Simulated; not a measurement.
Calculated with an electronic-structure code (gas phase, PBE0-D4/def2-TZVP geometries, no zero-point term in ΔE). CBS: MP2 limit from def2 TZ/QZ plus the TZ coupled-cluster correction, frozen cores. DFT in def2-TZVPP. B3LYP here is the variant with VWN-RPA as its local correlation; programs differ in this. For Ga, Ge, Se outer-core shells are correlated without core-valence functions, which leaves a few kJ/mol of doubt a bond. Scalar relativity is left out up to krypton. One conformer a species, not always the lowest.

`[GaH2][SeH]` + `C[SiH2][GeH2][CH3]` → `C[SiH2][GaH2]` + `[CH3][GeH2][SeH]`  (redistribution)

`[GaH2][SeH]`:

Z-matrix (Å, degrees):
```
Ga
Se 1 2.322
H 1 1.560 2 118.4
H 1 1.560 2 115.1 3 -180.0
H 2 1.468 1 93.6 3 -0.0
```

`C[SiH2][GeH2][CH3]`:

```xyz
14

C    -0.341    1.718    1.292
Si    1.010    1.062    0.165
Ge    0.161   -0.608   -1.306
C    -0.646   -2.091   -0.305
H    -1.148    2.166    0.709
H     0.052    2.478    1.970
H    -0.766    0.913    1.896
H     2.105    0.467    0.985
H     1.602    2.176   -0.628
H    -0.910    0.006   -2.235
H     1.284   -1.158   -2.210
H    -1.035   -2.844   -0.990
H    -1.466   -1.727    0.315
H     0.098   -2.558    0.342
```

`C[SiH2][GaH2]`:

```xyz
10

C    -1.166   -0.668    0.907
Si    0.377   -0.652   -0.167
Ga    1.033    1.539   -0.940
H    -1.411   -1.684    1.223
H    -2.022   -0.265    0.361
H    -1.022   -0.058    1.801
H     0.166   -1.529   -1.358
H     1.519   -1.247    0.590
H     0.222    2.838   -0.564
H     2.304    1.726   -1.852
```

`[CH3][GeH2][SeH]`:

Z-matrix (Å, degrees):
```
C
Ge 1 1.949
H 1 1.090 2 109.8
H 1 1.090 2 110.1 3 -119.8
H 1 1.092 2 110.1 3 120.3
Se 2 2.363 1 110.8 3 57.9
H 2 1.540 1 111.0 3 179.5
H 2 1.538 1 111.8 3 -57.5
H 6 1.469 2 92.9 1 63.8
```

```csv
level,ΔE (kcal/mol)
r2SCAN-D4,14.6
ωB97M-V,13.7
r2SCAN,14.5
PBE0,13.6
B3LYP,13.6
HF/def2-TZVPP,13.3
CCSD(T)/def2-TZVPP,14.2
HF/CBS(def2),13.2
```

Q: What does CCSD(T)/CBS give? (Best estimate.)

A: The calculation gave: +14.4 kcal/mol. The listed levels differ from it by 0.2, -0.7, 0.1, -0.8, -0.8, -1.1, -0.2, -1.2 kcal/mol.

Largest T1 diagnostic among the species: 0.012.

In def2-TZVPP, CCSD(T) changes the Hartree–Fock value by +0.9 kcal/mol (the triples alone add +0.2 kcal/mol) and MP2 changes it by +1.3 kcal/mol.

CCSD(T)/CBS has its own doubt, a few kJ/mol and more with outer-core shells, so smaller differences from it don't rank the levels.

Wall times of runs on species here (5 to 14 atoms): PBE0-D4/def2-TZVPP single point (4 runs), 1.6 to 4.5 s each on 2 to 4 threads, plus one NVIDIA H100 GPU for one of the runs; B97M-V/def2-TZVPP single point (3 runs), 3.5 to 16 s each on 2 to 4 threads; PBE0-D4/def2-TZVP relaxation (4 runs), 8 s to 2.5 min each on 2 to 4 threads, plus one NVIDIA H100 GPU for one of the runs; PBE0-D4/def2-TZVP vibrational analysis (3 runs), 51 s to 3 min each on 2 to 4 threads. They ran on AMD EPYC 7R13 or Arm Neoverse V1 (where recorded). Some hosts and some GPUs were shared, so the times are rough. The program was a development build.
